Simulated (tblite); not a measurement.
Run record: tight-binding relaxation, `[SiH3]C[Si@@H]1C[C@H](Br)[SiH2]O1`.

Computed with GFN2-xTB geometry optimisation, gas phase (tblite 0.8.0). Start geometry: from a force field or distance geometry. A driver script takes a list of jobs; this job's settings line and coordinates (Å) are shown.

Command:
```bash
OMP_NUM_THREADS=1 python probes_run.py task.json out
```

Input:
```
{"job": {"kind": "relax", "xc": "GFN2-xTB", "basis": "xTB"}, "charge": 0, "multiplicity": 1}
Si     2.742700     0.511300     0.710600
C      1.915200    -0.581700    -0.549000
Si     0.141900    -0.922100    -0.188900
C     -0.890800     0.364000    -1.126000
C     -2.278700     0.005700    -0.582700
Br    -3.597800     1.334400    -1.063600
Si    -1.919500     0.006900     1.250900
O     -0.306900    -0.574700     1.436300
H      1.734100     1.356100     1.350500
H      3.654300     1.416100    -0.000100
H      3.508500    -0.219600     1.709900
H      1.979300    -0.057500    -1.520200
H      2.427600    -1.557100    -0.590200
H     -0.238700    -2.276900    -0.606900
H     -0.599400     1.390100    -0.783700
H     -0.814300     0.213000    -2.190500
H     -2.535300    -0.998700    -0.961900
H     -2.056300     1.402200     1.689400
H     -2.875700    -0.802400     2.008900
```

Question: Give the output.

Answer: 
```
step      E/eV     max force
  0    -691.94457    2.947
  1    -692.18892    1.935
  2    -692.36209    0.901
  3    -692.42830    0.863
  4    -692.50819    0.520
  5    -692.53609    0.554
  6    -692.56589    0.425
  7    -692.58379    0.341
  8    -692.60142    0.392
  9    -692.61813    0.334
... (159 lines left out)
169    -692.86367    0.026
170    -692.86375    0.021
171    -692.86385    0.024
172    -692.86395    0.022
173    -692.86403    0.021
174    -692.86408    0.022
175    -692.86413    0.015
176    -692.86417    0.016
177    -692.86420    0.012
178    -692.86423    0.010
```

«max force» is the largest atomic force in eV/Å.

Question: From which step on does the largest force stay under 0.1 eV/Å, and how much energy is left to gain from there?

Answer: From step 139 (0.072 eV/Å), 5.7 meV above the end.

In short: energy lowered by 21.2 kcal/mol over 178 steps; largest atomic force 0.010 eV/Å at the end.

Question: Give the final coordinates.

Answer: 0.777 Å rms from the input after alignment:
```
atom  x, y, z in Å
Si1    2.4122    0.9056    0.5892
C2     2.0097   -0.6368   -0.4549
Si3    0.1889   -1.1245   -0.5251
C4    -0.9599    0.2351   -1.2270
C5    -2.2134    0.1954   -0.3692
Br6   -3.2024    1.9044   -0.4279
Si7   -1.7133   -0.2877    1.4168
O8    -0.4142   -1.1848    1.0103
H9     1.7944    2.0938   -0.0108
H10    3.8679    1.0867    0.5939
H11    1.9393    0.7352    1.9627
H12    2.3710   -0.4963   -1.4720
H13    2.5659   -1.4812   -0.0514
H14   -0.0913   -2.4445   -1.0962
H15   -0.4675    1.2034   -1.1101
H16   -1.1988    0.1311   -2.2863
H17   -2.9241   -0.5258   -0.7775
H18   -1.2836    0.8688    2.1905
H19   -2.6905   -1.1686    2.0376
```

The run took 3.5 s of wall time on Arm Neoverse N1, one thread, on a shared host.
Labels such as C1 count atoms from 1, the log's own numbers from 0.
